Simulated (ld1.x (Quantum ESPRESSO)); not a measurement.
Varying the TM potential for protactinium

Base potential:

- Element: Pa (Z = 91)
- Generator: ld1.x (Quantum ESPRESSO) 7.5
- Type: norm-conserving Troullier–Martins (Kleinman–Bylander form)
- Functional: LDA (PZ)
- Relativity: scalar-relativistic
- Frozen core: [Xe] 4f14 5d10
- Valence charge: 13
- Reference configuration: 5f2 6s2 6p6 6d1.5 7s1.5 7p0
- Partial waves: 6s (bound): rc 2.35 bohr; 6p (bound): rc 1.85 bohr; 6d (bound): rc 3.85 bohr; 5f (bound): rc 1.50 bohr
- Local potential: all-electron potential smoothed inside 2.75 bohr (lloc = -1)
- Core correction: none

Occupied shells without a wave of their own: 7s. They enter only through the test configuration that unscreens the potential.

All-electron outer shells of the reference configuration (LDA (PZ), scalar-relativistic, ld1.x):

```tsv
shell	level (eV)	outermost node (bohr)	outermost maximum (bohr)
5p	-196.46	0.41	0.71
5d	-92.72	0.43	0.82
6s	-45.47	0.80	1.39
6p	-22.12	0.91	1.65
7s	-4.17	1.79	3.54
6d	-2.27	1.10	2.49
5f	-2.09	0.45	1.11
7p	-1.18	2.27	5.09
```

Cutoffs, loose and tight: the cutoffs (Ry, on a coarse ladder) from which the occupation-weighted sum of valence levels, in a spherical-Bessel basis at the reference potential, stays within 10 and 1 mRy of its value at 400 Ry. They do not see the model core or the augmentation charge, which bear on the density cutoff. Test errors are all-electron minus pseudo excitation energies from the reference, over the configurations 5f2 6s2 6p6 6d1 7s2 7p0; 5f2 6s2 6p6 6d1 7s1 7p0; 5f2 6s2 6p6 6d1 7s0 7p0; 5f2 6s2 6p6 6d1 7s1.5 7p0; 5f2 6s2 6p6 6d0 7s0 7p0; 5f2 6s2 6p6 6d1 7s0 7p1; 5f3 6s2 6p6 6d1 7s0 7p0 (two spin-polarised tests are not counted in the largest error). A dash means not determined; rows that change the core or the reference have their own tests. The largest error is taken over the tests solved by every variant that gives reliable tests at all: 5f2 6s2 6p6 6d0 7s0 7p0; 5f2 6s2 6p6 6d1 7s0 7p0; 5f2 6s2 6p6 6d1 7s1 7p0; 5f2 6s2 6p6 6d1 7s1.5 7p0; 5f2 6s2 6p6 6d1 7s2 7p0; 5f3 6s2 6p6 6d1 7s0 7p0.

A true bound ghost makes a file unfit for plane-wave use even where its test errors are small: the radial tests pick states by their node count and pass the ghost by. Where a test does run into it, the solver fails or the error is huge.

On the changes marked as counting shells twice: ld1.x takes every shell without a wave as core, so the model core holds the marked electrons as well and exchange and correlation see them twice. This cancels in the reference configuration, but the file is broken for other ones, and its errors say nothing about a proper core correction.

```tsv
change	outcome	cutoff, loose	cutoff, tight	bound ghosts	largest test error (meV)
base	generated, misses its reference levels by 0.68 eV	90 Ry	110 Ry	p	+2335
wave 6d (bound): rc 3.85 bohr becomes 6d (bound): rc 5.56 bohr	generated, misses its reference levels by 0.68 eV	90 Ry	110 Ry	p	+2543
wave 6s (bound): rc 2.35 bohr becomes 6s (bound): rc 2.84 bohr	generated, misses its reference levels by 0.62 eV	90 Ry	110 Ry	p	+2098
functional Wu–Cohen	generated, misses its reference levels by 0.58 eV	90 Ry	110 Ry	none	+1962
wave 6p (bound): rc 1.85 bohr becomes 6p (bound): rc 1.88 bohr	generated, misses its reference levels by 0.68 eV	90 Ry	110 Ry	p	+2335
wave 5f (bound): rc 1.50 bohr becomes 5f (bound): rc 2.08 bohr	generated, misses its reference levels by 0.68 eV	70 Ry	80 Ry	p	+2337
reference 5f2 6s2 6p6 6d1 7s1.5 7p0	failed: run_pseudo: Errors in PS-KS equation	–	–	–	–
local potential all-electron potential smoothed inside 4.36 bohr (lloc = -1)	failed: run_pseudo: Errors in PS-KS equation	–	–	–	–
local potential all-electron potential smoothed inside 2.10 bohr (lloc = -2)	generated	90 Ry	110 Ry	none	+471
core correction a·sin(br)/r model core inside 1.42 bohr (7s counted twice)	generated, misses its reference levels by 0.68 eV	90 Ry	110 Ry	p	+1615
local potential all-electron potential smoothed inside 3.46 bohr (lloc = -1)	failed: run_pseudo: Errors in PS-KS equation	–	–	–	–
wave 6s (bound): rc 2.35 bohr becomes 6s (bound): rc 2.24 bohr	failed: run_pseudo: Errors in PS-KS equation	–	–	–	–
```

Question: What comes out with this change to the base: all radii scaled by about 0.84 (s 1.98, p 1.56, d 3.26, f 1.26 bohr); local potential all-electron potential smoothed inside 2.32 bohr (lloc = -1)?

Answer: outcome: generated; cutoff, loose: 110 Ry; cutoff, tight: 140 Ry; bound ghosts: none; largest test error (meV): +220.

Cost: 13 timed runs behind this (4 unconverged or failed) lasted 1.1 to 5.6 s of wall time each (median 3.4 s), on one thread (processor not recorded).
